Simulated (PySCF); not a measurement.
Spinor energies of Po(39+) (polonium, charge +39)

Start: [Kr] 4d9; 4d3/2 filled at m_j = -3/2, -1/2, +1/2, +3/2; 4d5/2 filled at m_j = -3/2, -1/2, +1/2, +3/2, +5/2. Calculated with PySCF 2.14 in an uncontracted even-tempered set (16 s from 4.6 bohr⁻², ratio 2.8; 14 p from 5.9 bohr⁻², ratio 2.8; 9 d from 5.9 bohr⁻², ratio 2.8; 3 f from 27 bohr⁻², ratio 3): generalised Hartree-Fock with the X2C-1e Hamiltonian and a Gaussian nucleus; one run each with spin-orbit coupling (SO) switched off, then screened by Boettger's factors.

```
spinor shell  electrons  ε, spin-free (eV)  ε, screened SO (eV)  weight of nominal j (screened SO)  rms radius, screened SO (bohr)
       1s1/2          2           -95300.3             -95255.6                              1.000                          0.0175
       2s1/2          2           -18728.2             -18714.0                              1.000                          0.0707
       2p1/2          2           -16244.2             -18028.6                              1.000                          0.0596
       2p3/2          4           -16244.2             -15567.5                              1.000                          0.0682
       3s1/2          2            -5860.4              -5855.7                              1.000                           0.179
       3p1/2          2            -5140.0              -5549.6                              1.000                           0.171
       3p3/2          4            -5140.0              -4980.7                              1.000                           0.187
       3d3/2          4            -4420.2              -4491.0                              1.000                           0.163
       3d5/2          6            -4420.2              -4369.8                              1.000                           0.168
       4s1/2          2            -2491.6              -2490.0                              1.000                           0.371
       4p1/2          2            -2225.8              -2353.2                              1.000                           0.371
       4p3/2          4            -2225.8              -2175.1                              1.000                           0.403
       4d3/2          4            -1941.2              -1962.2                              0.997                           0.389
       4d5/2          5            -1941.2              -1926.2                              0.998                           0.397
```

| quantity | spin-free | screened SO |
| --- | --- | --- |
| E (hartree) | -21269.95429 | -21315.26269 |
| M_J | 5/2 | 5/2 |
| ⟨J²⟩ | 8.750 | 8.750 |
| ⟨L²⟩ | 6.000 | 6.150 |
| ⟨S²⟩ | 0.750 | 0.900 |

Each row is a mean over spinors that exchange with the open shell spreads.

Breit and QED terms are absent; they matter most for the inner s and p1/2 levels.

Densities and radii are taken from the X2C orbitals without a picture-change correction, which distorts them close to the nucleus.

Without spin-orbit coupling the j labels of p, d and f shells carry no meaning; the spin-free column gives the mean over the occupied spinors of each nl shell.
